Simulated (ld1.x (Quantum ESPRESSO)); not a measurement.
## Cutoff test, zirconium (Zr), PAW

ld1.x (Quantum ESPRESSO) 7.5 input, shortened:

```
&input
   title='Zr', zed=40., rel=1, dft='BLYP', iswitch=3,
   config='[Kr] 4d2 5s2 5p0'
 /
 &inputp
   pseudotype=3, lpaw=.true., tm=.true., lloc=-2, rcloc=1.95,
   nlcc=.true., new_core_ps=.true.,
   which_augfun='PSQ', rmatch_augfun_nc=.true.
 /
6
4S  1  0   2.00   0.00  1.55  1.65  0.0
5S  2  0   2.00   0.00  1.55  1.65  0.0
4P  2  1   6.00   0.00  2.45  2.95  0.0
5P  3  1   0.00   0.00  2.45  2.95  0.0
4D  3  2   2.00   0.00  2.60  3.20  0.0
4D  3  2   0.00   0.50  2.60  3.20  0.0
 &test
   configts(1)='4s2 4p6 4d2 5s2 5p0'
 /
```

The pseudo-atom Hamiltonian at the reference potential is diagonalised in spherical Bessel functions j_l(qr) that vanish at 20 bohr, with q² up to the cutoff. All-electron valence levels (Ry): 4s -3.9906, 5s -0.3161, 4p -2.3689, 5p -0.0987, 4d -0.2518.

Question: How do the lowest levels (Ry) of each channel move with the cutoff, and are there ghosts?

Answer:

```
cutoff (Ry)     s #1     s #2     p #1     p #2     d #1    f #1  Σ f·Δε (mRy)
          8  -3.8782  -0.2989  -2.3661  -0.0986  -0.2501  0.0942         279.2
         10  -3.9392  -0.3077  -2.3686  -0.0986  -0.2515  0.0942         122.0
         12  -3.9693  -0.3121  -2.3687  -0.0986  -0.2516  0.0942          52.4
         15  -3.9829  -0.3142  -2.3689  -0.0986  -0.2517  0.0942          19.8
         18  -3.9893  -0.3154  -2.3689  -0.0986  -0.2517  0.0942           4.0
         21  -3.9903  -0.3157  -2.3689  -0.0986  -0.2517  0.0942           1.6
         25  -3.9904  -0.3159  -2.3689  -0.0986  -0.2517  0.0942           0.9
         30  -3.9904  -0.3160  -2.3689  -0.0986  -0.2518  0.0942           0.5
         35  -3.9905  -0.3160  -2.3689  -0.0986  -0.2518  0.0942           0.3
        400  -3.9906  -0.3161  -2.3689  -0.0986  -0.2518  0.0942           0.0
```

Result: no extra level below or beside the all-electron valence levels (s, p, d, f tested); 10 mRy is reached at 18 Ry and 1 mRy at 25 Ry.

Test run stopped at test 2 of 7 (negative rho), 1 before it not solved.

Time and hardware: the calculation behind this needed 2.9 s on one thread (processor not recorded).
